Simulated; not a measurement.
A structure relaxed at PBE0-D4/def2-TZVP, charge 0, multiplicity 1:

| atom | x (Å) | y (Å) | z (Å) |
| --- | --- | --- | --- |
| B1 | -0.726 | 1.418 | -2.196 |
| N2 | 0.107 | 1.311 | -1.091 |
| C3 | 0.297 | 0.146 | -0.299 |
| O4 | -0.302 | 0.354 | 0.966 |
| C5 | -0.171 | -0.644 | 1.859 |
| C6 | 0.423 | -1.823 | 1.693 |
| H7 | -1.334 | 0.450 | -2.551 |
| H8 | -0.799 | 2.467 | -2.764 |
| H9 | 0.620 | 2.116 | -0.762 |
| H10 | 1.363 | -0.068 | -0.148 |
| H11 | -0.172 | -0.706 | -0.801 |
| H12 | -0.635 | -0.367 | 2.800 |
| H13 | 0.438 | -2.515 | 2.523 |
| H14 | 0.890 | -2.138 | 0.770 |

Question: Give its formula and SMILES.

Answer: C3H8BNO, `BNCOC=C`.

Question: Point group (tolerance 0.08 Å, 0.16 Å for H)?

Answer: C1.

Question: Summarise the bond lengths by kind.

Answer: 1 × B–N 1.388 Å; 2 × B–H 1.195 to 1.197 Å; 1 × C–N 1.422 Å; 1 × H–N 1.009 Å; 2 × C–O 1.346 to 1.416 Å; 5 × C–H 1.081 to 1.098 Å; 1 × C–C 1.330 Å.

Results of the Gaussian-basis code of the program.

Wall time of a run on this molecule (14 atoms): PBE0-D4/def2-TZVP relaxation, 20 s. It ran on 4 threads of Intel Xeon Platinum 8488C. The host was shared, and the program was a development build.
